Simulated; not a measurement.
Reaction (formal exchange of groups at the Si–C bond): `NC(=O)[SiH3]` + `F[CH]([SiH3])[AlH][SH]` → `F[CH]([SiH3])[AlH][SiH3]` + `NC(=O)S`

Program: an electronic-structure code. Geometries: PBE0-D4/def2-TZVP. ΔE: electronic, gas phase. CBS: MP2 limit from def2 TZ/QZ plus the TZ coupled-cluster correction, frozen cores. DFT in def2-TZVPP. One conformer a species, not always the lowest.

```json
{"level": "ωB97M-V", "ΔE (kcal/mol)": "31.4", "difference from CCSD(T)/CBS": "0.5"}
{"level": "B2PLYP", "ΔE (kcal/mol)": "31.1", "difference from CCSD(T)/CBS": "0.2"}
{"level": "PBE", "ΔE (kcal/mol)": "26.5", "difference from CCSD(T)/CBS": "-4.4"}
{"level": "r2SCAN", "ΔE (kcal/mol)": "29.1", "difference from CCSD(T)/CBS": "-1.8"}
{"level": "CCSD/def2-TZVPP", "ΔE (kcal/mol)": "30.6", "difference from CCSD(T)/CBS": "-0.3"}
{"level": "HF/def2-QZVPP", "ΔE (kcal/mol)": "32.2", "difference from CCSD(T)/CBS": "1.3"}
{"level": "MP2/def2-QZVPP", "ΔE (kcal/mol)": "32.5", "difference from CCSD(T)/CBS": "1.6"}
{"level": "SCS-MP2/def2-QZVPP", "ΔE (kcal/mol)": "32.3", "difference from CCSD(T)/CBS": "1.4"}
{"level": "HF/CBS(def2)", "ΔE (kcal/mol)": "32.2", "difference from CCSD(T)/CBS": "1.3"}
{"level": "MP2/CBS(def2)", "ΔE (kcal/mol)": "32.7", "difference from CCSD(T)/CBS": "1.8"}
{"level": "CCSD(T)/CBS", "ΔE (kcal/mol)": "30.9", "difference from CCSD(T)/CBS": "0"}
```

Largest T1 diagnostic among the species: 0.016.

From PBE to PBE0 (25 % exact exchange), in def2-TZVPP and without D4, ΔE moves by +1.0 kcal/mol.

CCSD(T)/CBS has its own doubt, a few kJ/mol and more with outer-core shells, so smaller differences from it don't rank the levels.

Wall-clock times of runs on species here (7 to 13 atoms): PBE0-D4/def2-TZVPP single point (4 runs), 2.1 to 3.6 s each; wB97M-V/def2-TZVPP single point (4 runs), 7 to 13 s each; PBE0-D4/def2-TZVP relaxation (4 runs), 20 to 52 s each; CCSD(T)/def2-TZVPP single point (4 runs), 36 s to 3.7 min each. They ran on 2 to 4 threads of Arm Neoverse V1 or Arm Neoverse V2. The hosts were shared, so the times are rough. The program was a development build.
